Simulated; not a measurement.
Values are calculated unless marked as measured or tabulated.
Cm4+, configuration [Rn] 5f6. Code: a radial shooting solver on a logarithmic mesh with Libxc functionals. Model: Dirac Kohn-Sham, BLYP, spin-unpolarised, spherical densities, point nucleus; open shells fill j = l - 1/2 first.

Normalised radial functions P(r) = r R(r) (large component), r in bohr:

```
   r/bohr * 5d5/2, o 6s1/2, + 5f7/2 (the largest magnitude, 1.29, reaches the edge; | marks zero, & curves that meet)
  0.00126                             & o
 0.001681                             & o
 0.002259                             &  o
 0.003014                             &  o
 0.004052                             &  o
 0.005447                             &  o
 0.007265                             &  o
 0.009768                             & o
  0.01303                             &
  0.01752                            o+*
  0.02336                          o  + *
  0.03141                         o   +  *
  0.04223                         o   +     *
  0.05632                            o|+       *
  0.07573                             | + o      *
    0.101                             |   + o   *
   0.1358                             |  &   +
   0.1811                      * o    |         +
   0.2435              *     o        |         +
   0.3274                  *         o|     +
   0.4366                          +  |    *     o
   0.5871                +            |         o           *
    0.783         +             o     |                          *
    1.053         &                   |                  *
    1.404        o    +               |        *
    1.888                 o +         | *
    2.538                         &   *
    3.385                           +o*
    4.551                             &
```

5d5/2: eigenvalue -155.72 eV, 2 radial nodes at r = 0.150, 0.404 bohr, <r> = 0.815 bohr, 90 % of the charge inside 1.18 bohr. 6s1/2: eigenvalue -93.986 eV, 5 radial nodes at r = 0.0142, 0.0591, 0.152, 0.334, 0.716 bohr, <r> = 1.33 bohr, 90 % of the charge inside 1.87 bohr. 5f7/2 (empty): eigenvalue -44.522 eV, 1 radial node at r = 0.404 bohr, <r> = 1.17 bohr, 90 % of the charge inside 1.84 bohr.

The calculation behind this took 0.2 s of wall time on one thread (processor not recorded).
